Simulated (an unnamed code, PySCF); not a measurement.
Molecule: CHO (charge 0, doublet). 
Coordinates optimised at B3LYP-D3(BJ)/def2-TZVP (unnamed code):
SMILES: [CH-]=[O+]
```xyz
3

C     -0.0184    -0.0146    -0.5854
O      0.1390     0.0411     0.5745
H     -1.0012    -0.2411    -1.0837
```
Charge 0, spin multiplicity 2.

Dipole moments at this geometry, in debye (magnitudes).

```tsv
level	program	dipole (D)
BLYP/def2-TZVPD	PySCF	1.49
TPSSh/def2-TZVPD	PySCF	1.59
r2SCAN0/def2-TZVPD	unnamed code	1.72
PW6B95/def2-TZVPD	PySCF	1.65
M06-2X/def2-TZVPD	PySCF	1.73
CCSD(T)/aug-cc-pVDZ	unnamed code	1.57
```
